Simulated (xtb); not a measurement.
C2H7N2, charge -1, singlet, geometry from GFN2-xTB (a state made from the parent by changing its charge). Base run: xtb 6.7.1 with GFN0-xTB.

Geometry (Å):
```xyz
11

N      1.8771    -0.2978    -0.4997
C      0.7643    -0.2174     0.2911
C     -0.6268     0.0882    -0.4163
N     -1.7348     0.1599     0.5431
H      1.9933     0.6085    -0.9926
H      0.7571     0.6108     1.1619
H      0.6321    -1.1726     0.8310
H     -0.8486    -0.7079    -1.1345
H     -0.5084     1.0290    -0.9822
H     -1.3694     0.6128     1.3818
H     -2.4769     0.7599     0.1829
```
Charge -1, spin multiplicity 1.
All else is at xtb's defaults.
Base energy -15.44026 Eh.

Variants of this job, named by their change:

```csv
change,ΔE vs base (mEh),HOMO-LUMO gap (eV)
base,0.000,6.36
file = coord,0.000,6.36
acc = 0.1,0.000,6.36
etemp = 10000,___,6.36
etemp = 3000,0.000,6.36
```

Problem. Some entries are withheld; supply them.

Solution. 
- etemp = 10000, ΔE vs base (mEh): -6.038
